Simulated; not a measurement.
Calculated with an electronic-structure code (gas phase, PBE0-D4/def2-TZVP geometries, no zero-point term in ΔE). CBS: MP2 limit from def2 TZ/QZ plus the TZ coupled-cluster correction, frozen cores. This one scheme is used for every species. Functionals use def2-TZVPP. Each species was taken in one conformer, which may not be the lowest.

Consider the hydrogenolysis of a C–N bond: `CB(Cl)CN` + H₂ → `CB(C)Cl` + NH₃.

Is it downhill or uphill in electronic energy at CCSD(T)/CBS, and by how much? (An estimate is asked.)

The program gave: Downhill: ΔE = -26.0 kcal/mol.

What do these levels give: PBE0-D4, PBE0, HF/def2-TZVPP, MP2/def2-TZVPP, HF/def2-QZVPP, MP2/def2-QZVPP? (Estimate.)

The program gave: PBE0-D4 -25.3, PBE0 -26.4, HF/def2-TZVPP -29.7, MP2/def2-TZVPP -25.8, HF/def2-QZVPP -29.7, MP2/def2-QZVPP -25.8 kcal/mol.

Largest T1 diagnostic among the species: 0.010.

In def2-TZVPP, CCSD(T) changes the Hartree–Fock value by +3.7 kcal/mol (the triples alone add +0.9 kcal/mol) and MP2 changes it by +3.8 kcal/mol. From PBE to PBE0 (25 % exact exchange), in def2-TZVPP and without D4, ΔE moves by −0.9 kcal/mol. The D4 term adds +1.9 kcal/mol with B3LYP and +1.0 kcal/mol with PBE0; it sums over pairs of atoms, weighted by their polarisabilities, and B3LYP, whose exchange is more repulsive, gets the larger term.

B3LYP here is the variant with VWN-RPA as its local correlation; programs differ in this.

Wall-clock times of runs on species here (2 to 12 atoms): PBE0-D4/def2-TZVPP single point (4 runs), 0.05 to 3.3 s each; CCSD(T)/def2-TZVPP single point (4 runs), 0.1 s to 3.4 min each. They ran on 2 to 4 threads of AMD EPYC 7R13 or Arm Neoverse V1 (where recorded). Some hosts were shared, and the program was a development build.
